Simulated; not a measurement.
Values are calculated unless marked as measured or tabulated.
Species: the rhodium ion Rh+. Configuration: [Kr] 4d8.

Level of theory: Dirac Kohn-Sham, PBEsol, spin-unpolarised, spherical densities, finite nucleus; open shells are shared between the two j in proportion to 2j + 1; Fermi nuclear charge, rms radius 4.4945 fm (a radial shooting solver on a logarithmic mesh with Libxc functionals).

Energy parts (eV):
part                       energy
total                 -130132.391
kinetic                135651.824
electron-nucleus      -314781.628
Hartree                 52704.047
exchange-correlation    -3706.634

Orbitals (lengths in bohr, moments of r in powers of bohr):
orbital  occ.  eigenvalue (eV)      <r^4>
1s1/2       2        -23019.64  5.374e-06
2s1/2       2        -3343.182  0.0009693
2p1/2       2        -3096.525  0.0006358
2p3/2       4        -2952.036  0.0007241
3s1/2       2        -603.4150    0.04709
3p1/2       2        -506.8609    0.04738
3p3/2       4        -482.0011    0.05265
3d3/2       4        -310.8656    0.05009
3d5/2       6        -305.9611    0.05180
4s1/2       2         -90.0584      1.805
4p1/2       2         -60.7535      2.666
4p3/2       4         -56.8480      3.008
4d3/2     3.2         -13.8304      17.26
4d5/2     4.8         -13.4274      18.39
5s1/2       0         -10.7389      155.9
5p1/2       0          -6.2416      440.7
5p3/2       0          -6.0070      491.7

The highest occupied level is 4d5/2 at -13.427 eV. The electron density at the nucleus is 1.208e+05 e/bohr^3. For comparison, the ionisation energy in NIST's Atomic Spectra Database is 18.080 eV (semi-empirical). In exact Kohn-Sham theory the highest level is minus the ionisation energy, but local and semilocal functionals leave it too shallow, through self-interaction and a potential that decays too fast; potentials with the right tail come closer. Summed over all electrons, <r^2> = 36.85 bohr^2, which gives a Langevin (diamagnetic) susceptibility term of -29.2 x 10^-6 cm^3/mol.

Beside tabulated values, note that spin-unpolarised runs miss the spin-polarisation part of the exchange energy of open shells.

The calculation behind this needed 0.12 s on one thread (processor not recorded).
